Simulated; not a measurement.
`CC[CH2][ZnH]` + NH₃ → `N[CH2][ZnH]` + `CC`  (substitution at a C–C bond)

Isolated molecules relaxed with PBE0-D4/def2-TZVP; ΔE leaves out vibrations. CCSD(T)/CBS adds triple-zeta CCSD(T) − MP2 to the extrapolated MP2 energy (def2 sets, frozen cores). This one scheme is used for every species. Functionals use def2-TZVPP. B3LYP here is the variant with VWN-RPA as its local correlation; programs differ in this. Scalar relativity is left out up to krypton. Each species was taken in one conformer, which may not be the lowest.

```csv
level,ΔE (kJ/mol),difference from CCSD(T)/CBS
PBE-D4,45.1,-5.9
PBE0-D4,46.4,-4.6
B3LYP-D4,43.7,-7.3
ωB97X-V,44.3,-6.7
B2PLYP,43.5,-7.5
PBE,41.1,-9.9
PBE0,42.8,-8.2
B3LYP,37.5,-13.5
MP2/def2-TZVPP,54.3,3.3
SCS-MP2/def2-TZVPP,49.1,-1.9
CCSD/def2-TZVPP,48.1,-2.9
CCSD(T)/def2-TZVPP,50.1,-0.9
HF/def2-QZVPP,36.3,-14.7
SCS-MP2/def2-QZVPP,49.5,-1.5
MP2/CBS(def2),55.2,4.2
CCSD/CBS(def2),49.0,-2.0
CCSD(T)/CBS,51.0,0
```

Largest T1 diagnostic among the species: 0.014.

The D4 term adds +6.2 kJ/mol with B3LYP and +3.6 kJ/mol with PBE0; it sums over pairs of atoms, weighted by their polarisabilities, and B3LYP, whose exchange is more repulsive, gets the larger term. In def2-TZVPP, CCSD(T) changes the Hartree–Fock value by +13.6 kJ/mol (the triples alone add +2.0 kJ/mol) and MP2 changes it by +17.8 kJ/mol.

CCSD(T)/CBS has its own doubt, a few kJ/mol, so smaller differences from it don't rank the levels.

Wall times of runs on species here (4 to 12 atoms): PBE-D4/def2-TZVPP single point (4 runs), 0.75 to 3.1 s each on 2 to 4 threads; CCSD(T)/def2-QZVPP single point (2 runs), 10 s to 4.8 min each on 2 threads. They ran on various AMD EPYC and Arm Neoverse processors (where recorded). Some hosts were shared, and the program was a development build.
